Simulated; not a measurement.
Pb₂O₄. Total charge 0; singlet. Geometry relaxed at PBE-D4/def2-SVP.

Cartesian coordinates in Å:
```
Pb -0.239 0.306 1.742
Pb -1.032 -0.809 -1.429
O 1.153 0.308 -0.776
O 0.864 -1.033 -0.081
O -1.862 -0.067 0.364
O 1.116 1.295 0.181
```

In the def2 sets Pb takes a core potential; there is no spin–orbit coupling. The structure holds 2 bonds between oxygen atoms, so isomers without such links may lie far lower. At PBE0-D4/def2-TZVP a triplet of charge 0 lies 0.70 eV below the restricted singlet, each at its own geometry. The structure comes from a short search, and lower isomers may exist.

Task: Estimate the harmonic wavenumbers at RKS PBE-D4/def2-SVP (unscaled). Is this a minimum?

Result: 117, 128, 158, 199, 284, 324, 353, 446, 498, 559, 645, 927 cm⁻¹. Yes, no mode is imaginary beyond noise. Zero-point energy 27.7 kJ/mol. It took 28 s on 4 threads of Arm Neoverse V2 on a shared host.
